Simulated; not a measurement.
**Cost against result**

Saddle point of CH5Cl2NSi, singlet (CH₅N ([CH3][NH2]) + SiCl₂ → CH₅Cl₂NSi ([CH3][NH][SiH]([Cl])[Cl]); bonds formed: Si1–H4; dative contacts that become bonds: Si1–N5; bonds broken: H4–N5), PBE0-D4/def2-TZVP structure:

```tsv
atom	x (Å)	y (Å)	z (Å)
Si1	-0.3176	-1.4855	-0.4174
Cl2	1.5535	-2.1528	0.2056
Cl3	-0.3817	-1.7804	-2.4701
H4	-1.4396	-0.4257	0.0395
N5	-0.3136	0.3494	-0.3628
C6	0.1952	1.0284	0.8154
H7	-0.2704	0.8942	-1.2194
H8	1.2809	1.1423	0.7743
H9	-0.0385	0.4216	1.6965
H10	-0.2683	2.0085	0.9384
```

Barriers are electronic and count from the start structure reached by relaxing down the imaginary mode.

Program: an electronic-structure code. Basis: as named in each row. Cores are frozen in the correlated methods. B3LYP uses VWN-RPA correlation. Extrapolation: Hartree–Fock as exp(−7.88 √X), correlation as X^−2.97.

Times are rough, for one single point on 8 threads of a shared host (AMD EPYC 9R45).

The estimate by CCSD(T) at an estimated basis limit (MP2 extrapolated from triple and quadruple zeta, plus CCSD(T) − MP2 in triple zeta) is 1.983 eV.

```json
{"method": "HF", "basis": "STO-3G", "time (s)": "under 1", "barrier (eV)": "3.877", "method less estimate": "1.894"}
{"method": "PBE-D4", "basis": "STO-3G", "time (s)": "under 1", "barrier (eV)": "2.261", "method less estimate": "0.278"}
{"method": "SPW92", "basis": "def2-SVP", "time (s)": "under 1", "barrier (eV)": "1.634", "method less estimate": "-0.349"}
{"method": "B3LYP-D4", "basis": "6-31G", "time (s)": "under 1", "barrier (eV)": "2.640", "method less estimate": "0.657"}
{"method": "PBE-D4", "basis": "def2-SVP", "time (s)": "under 1", "barrier (eV)": "1.772", "method less estimate": "-0.211"}
{"method": "PBE0-D4", "basis": "def2-SVP", "time (s)": "under 1", "barrier (eV)": "1.993", "method less estimate": "0.010"}
{"method": "SPW92", "basis": "def2-TZVPP", "time (s)": "under 1", "barrier (eV)": "1.568", "method less estimate": "-0.415"}
{"method": "PBE-D4", "basis": "def2-TZVPP", "time (s)": "under 1", "barrier (eV)": "1.698", "method less estimate": "-0.285"}
{"method": "BLYP-D4", "basis": "def2-TZVPP", "time (s)": "under 1", "barrier (eV)": "1.818", "method less estimate": "-0.165"}
{"method": "B3LYP-D4", "basis": "def2-TZVPP", "time (s)": "under 1", "barrier (eV)": "1.960", "method less estimate": "-0.023"}
{"method": "BHLYP-D4", "basis": "def2-TZVPP", "time (s)": "under 1", "barrier (eV)": "2.202", "method less estimate": "0.219"}
{"method": "PBE0-D4", "basis": "def2-TZVPP", "time (s)": "under 1", "barrier (eV)": "1.895", "method less estimate": "-0.088"}
{"method": "r2SCAN-D4", "basis": "def2-TZVPP", "time (s)": "1", "barrier (eV)": "1.724", "method less estimate": "-0.259"}
{"method": "CAM-B3LYP-D4", "basis": "def2-TZVPP", "time (s)": "1", "barrier (eV)": "2.023", "method less estimate": "0.040"}
{"method": "wB97M-V", "basis": "def2-SVP", "time (s)": "1", "barrier (eV)": "2.144", "method less estimate": "0.161"}
{"method": "CCSD(T)", "basis": "def2-SVP", "time (s)": "1", "barrier (eV)": "2.169", "method less estimate": "0.186"}
{"method": "r2SCAN0-D4", "basis": "def2-TZVPP", "time (s)": "1", "barrier (eV)": "1.910", "method less estimate": "-0.073"}
{"method": "RPA on PBE", "basis": "def2-TZVPP", "time (s)": "1", "barrier (eV)": "1.974", "method less estimate": "-0.009"}
{"method": "B2PLYP", "basis": "def2-TZVPP", "time (s)": "2", "barrier (eV)": "1.948", "method less estimate": "-0.035"}
{"method": "PBE-QIDH", "basis": "def2-TZVPP", "time (s)": "2", "barrier (eV)": "1.981", "method less estimate": "-0.002"}
{"method": "wB97X-V", "basis": "def2-TZVPP", "time (s)": "2", "barrier (eV)": "2.027", "method less estimate": "0.044"}
{"method": "B97M-V", "basis": "def2-TZVPP", "time (s)": "2", "barrier (eV)": "1.843", "method less estimate": "-0.140"}
{"method": "wB97M-V", "basis": "def2-TZVPP", "time (s)": "2", "barrier (eV)": "2.077", "method less estimate": "0.094"}
{"method": "MP2", "basis": "def2-QZVPP", "time (s)": "6", "barrier (eV)": "1.895", "method less estimate": "-0.088"}
{"method": "CCSD(T)", "basis": "def2-TZVPP", "time (s)": "25", "barrier (eV)": "2.007", "method less estimate": "0.024"}
```

All methods are single points on the PBE0-D4 structures.

The T1 diagnostic stays at or below 0.013. The restricted Hartree–Fock reference is unstable towards an unrestricted one at one or more of these structures.

Losses and insertions of silylenes and their heavier kin drive the gas-phase chemistry of silicon and germanium vapour deposition.

Labels in which every atom is bracketed show which atoms are joined, not bond orders.
